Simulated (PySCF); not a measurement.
# Relativistic terms along the 4-electron series

Hartree-Fock calculated with PySCF 2.14 for the closed shells 1s1/2, 2s1/2, each ion in its own even-tempered s, p basis with a Gaussian nucleus. DC is four-component Dirac-Coulomb; Gaunt and Breit enter at first order (for levels, after relaxing the spinors in their mean field); X2C-1e keeps the bare 1/r₁₂; QED is absent.

```
   ion  E(DC) (hartree)  DC − non-relativistic (hartree)  X2C-1e − DC (hartree)  Gaunt (hartree)  Breit (hartree)
  Mg⁸⁺         -162.274                          -0.3104                0.01226          0.02500          0.02462
  V¹⁹⁺         -630.479                           -4.561                0.09185           0.1892           0.1858
 Se³⁰⁺        -1415.124                           -22.76                 0.3052           0.6326           0.6205
 Pd⁴²⁺        -2652.985                           -79.53                 0.7797            1.616            1.583
 La⁵³⁺        -4167.776                           -195.5                  1.544            3.167            3.101
 Er⁶⁴⁺        -6089.108                           -415.5                  2.775            5.563            5.444
 Au⁷⁵⁺        -8479.176                           -802.0                  4.716            9.090            8.887
Sg¹⁰²⁺       -17060.033                            -3183                  16.18            25.50            24.87
```

Estimate the missing row, Pa⁸⁷⁺.

The calculation gives E(DC) (hartree) -11733.243; DC − non-relativistic (hartree) -1525; X2C-1e − DC (hartree) 8.154; Gaunt (hartree) 14.69; Breit (hartree) 14.35.

With what power of Z does each term grow between Z = 23 and Z = 106?

DC − non-relativistic: 4.29; X2C-1e − DC: 3.38; Gaunt: 3.21; Breit: 3.20. One-electron relativistic terms scale as Z⁴α² at low Z and faster as Zα grows; two-electron ones (picture change, Gaunt, Breit) as Z³α².

Time and hardware: 9 timed runs behind this needed 28 to 87 s of wall time each (median 41 s), on one thread of various Arm Neoverse and Intel Xeon processors. The hosts were shared with other jobs, which can slow a run.
